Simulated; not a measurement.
Input:

Input:
```yaml
crystal:
  periodic: [false, false, false]
  atoms:
    - {symbol: C, position_ang: [-1.09412175, -0.18054708, 0.30542419]}
    - {symbol: C, position_ang: [-0.02474660, 0.45995440, -0.51328249]}
    - {symbol: C, position_ang: [1.49495819, -0.22484075, 0.08473525]}
    - {symbol: O, position_ang: [1.83342305, 0.42434024, 1.02339508]}
    - {symbol: O, position_ang: [1.75902313, -1.15605028, -0.60883476]}
    - {symbol: H, position_ang: [-0.97796907, 0.05339880, 1.36165059]}
    - {symbol: H, position_ang: [-1.10419156, -1.26034969, 0.17027398]}
    - {symbol: H, position_ang: [-2.06350258, 0.20640975, -0.02122850]}
    - {symbol: H, position_ang: [-0.03250053, 0.18983704, -1.56345210]}
    - {symbol: H, position_ang: [0.10132246, 1.52413309, -0.34682518]}
basis:
  gaussian:
    orbitals: def2-TZVP
hamiltonian:
  xc: b3lyp
  dispersion: d3bj
magnetization: {spin_polarized: true, initial_magnetization: 1}
relax: {f_tol: 0.002, max_steps: 150}
```

Task: Predict the final energy.

Result: -267.87203 Eh (B3LYP-D3(BJ)/def2-TZVP). The C3H5O2 radical (propanoyloxy, a doublet) does not stay intact: the C–CO2 bond breaks during the relaxation, so this is the energy of an ethyl radical loosely bound to a nearly linear CO2. The basis has 185 functions.
